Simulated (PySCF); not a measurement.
Level of theory: PBE0-D4/def2-TZVP // PBE0-D4/def2-SVP (PySCF 2.14.0). Gas-phase values, no solvent. One relaxed conformer stands for a flexible species; it need not be the lowest. Delta-SCF ions had no search for a lower state. Excitations are Tamm–Dancoff values on a coarser integration grid. The basis has no diffuse functions, so Rydberg states are missing or too high.

Reference species (SMILES): `BN(C)C` (H–B–N–C torsion 0°) (neutral, multiplicity 1).

```json
{
  "brightest of the four lowest singlets (TDA)": "6.99 eV",
  "HOMO–LUMO gap": "7.56 eV",
  "LUMO": "0.13 eV",
  "vertical ionisation energy (Delta-SCF)": "9.52 eV"
}
```

Changed species: `CN(C)BN(C)C` (C–N–B–N torsion -16°, N–B–N–C torsion -16°) (1 of 3 N(CH3)2 replaced by H; the reference has 2 of 3 N(CH3)2 replaced by H).

Question: What does the change do to the brightest of the four lowest singlets (TDA), HOMO–LUMO gap, LUMO and vertical ionisation energy (Delta-SCF)?

Answer: the brightest of the four lowest singlets (TDA) falls by 0.82 eV, to 6.17 eV; the HOMO–LUMO gap decreases by 0.66 eV, to 6.90 eV; the LUMO goes up by 0.89 eV, to 1.02 eV; the vertical ionisation energy (Delta-SCF) falls by 1.90 eV, to 7.62 eV.
